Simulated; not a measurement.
Values are calculated unless marked as measured or tabulated.
Th II, configuration [Rn] 6d2 7s1 (not the ground configuration). Level of theory: scalar-relativistic Kohn-Sham, BLYP, spin-polarised, spherical densities, point nucleus; open shells are filled with parallel spins first (spin-orbit coupling, left out, can overturn this in heavy ions) (a radial shooting solver on a logarithmic mesh with Libxc functionals).

Radial electron density D(r) = 4 pi r^2 rho(r):

```
   r/bohr * D(r) (the largest magnitude, 176, reaches the edge; | marks zero)
0.0006567 |   *
0.0007768 |   *
0.0009116 |     *
  0.00107 |      *
 0.001266 |       *
 0.001485 |         *
 0.001743 |            *
 0.002045 |              *
 0.002419 |                 *
 0.002839 |                    *
 0.003332 |                        *
 0.003941 |                            *
 0.004625 |                               *
 0.005428 |                                  *
  0.00642 |                                     *
 0.007534 |                                       *
 0.008842 |                                       *
  0.01038 |                                       *
  0.01227 |                                      *
   0.0144 |                                    *
   0.0169 |                                   *
  0.01999 |                                   *
  0.02346 |                                      *
  0.02754 |                                          *
  0.03257 |                                                *
  0.03822 |                                                     *
  0.04486 |                                                      *
  0.05264 |                                                   *
  0.06227 |                                              *
  0.07307 |                                           *
  0.08575 |                                           *
   0.1014 |                                                *
    0.119 |                                                    *
   0.1397 |                                                 *
   0.1653 |                                        *
   0.1939 |                                *
   0.2276 |                               *
   0.2671 |                                   *
   0.3159 |                                    *
   0.3707 |                               *
   0.4351 |                      *
   0.5146 |              *
   0.6039 |           *
   0.7087 |          *
   0.8384 |        *
   0.9839 |      *
    1.155 |   *
    1.355 |  *
    1.603 |  *
    1.881 | *
    2.207 |*
    2.611 |*
    3.064 |*
    3.596 *
    4.253 *
    4.991 *
    5.858 *
    6.874 *
    8.131 *
    9.542 *
```

D(r) has 4 maxima, at r = 0.00891, 0.0438, 0.122, 0.304 bohr, and minima at 0.0179, 0.0773, 0.217 bohr, inside which lie 1.85, 10.88, 30.17 electrons.

Cost: the run behind this took 0.43 s of wall time on one thread (processor not recorded).
